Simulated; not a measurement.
Neutral flerovium, configuration [Rn] 5f14 6d10 7s2 7p2 (a chosen configuration; the ground configuration is not known). Calculated with a radial shooting solver on a logarithmic mesh with Libxc functionals: Dirac Kohn-Sham, LDA (Slater exchange, Perdew-Wang correlation), spin-unpolarised, spherical densities, finite nucleus; open shells are shared between the two j in proportion to 2j + 1; Fermi nuclear charge, rms radius 6.1 fm (estimated from 0.836 A^(1/3) + 0.57 fm).

Normalised radial functions P(r) = r R(r) (large component), r in bohr:

r,5f7/2,7s1/2
0.0007172,0.0000,0.0534
0.0009955,0.0000,0.0615
0.001382,0.0000,0.0693
0.001918,0.0000,0.0755
0.002663,0.0000,0.0784
0.003697,0.0000,0.0753
0.005132,0.0000,0.0627
0.007124,0.0002,0.0371
0.00989,0.0005,-0.0029
0.01373,0.0018,-0.0528
0.01906,0.0055,-0.0969
0.02646,0.0164,-0.1065
0.03673,0.0458,-0.0515
0.05099,0.1160,0.0620
0.07078,0.2594,0.1492
0.09825,0.4900,0.0820
0.1364,0.7299,-0.1250
0.1893,0.7473,-0.1882
0.2628,0.2836,0.0813
0.3649,-0.5794,0.2786
0.5025,-1.2552,-0.0331
0.6975,-1.2810,-0.4077
0.9683,-0.7999,-0.1402
1.344,-0.3181,0.5008
1.866,-0.0780,0.8024
2.59,-0.0108,0.6203
3.596,-0.0007,0.2899
4.992,0.0000,0.0808
6.929,0.0000,0.0119
9.619,0.0000,0.0007
13.35,0.0000,0.0000

5f7/2: eigenvalue -93.626 eV, 1 radial node at r = 0.295 bohr, <r> = 0.683 bohr, 90 % of the charge inside 1.02 bohr. 7s1/2: eigenvalue -15.447 eV, 6 radial nodes at r = 0.00969, 0.0431, 0.113, 0.243, 0.492, 1.04 bohr, <r> = 2.18 bohr, 90 % of the charge inside 3.16 bohr.

Time and hardware: the calculation behind this took 0.2 s of wall time on one thread (processor not recorded).
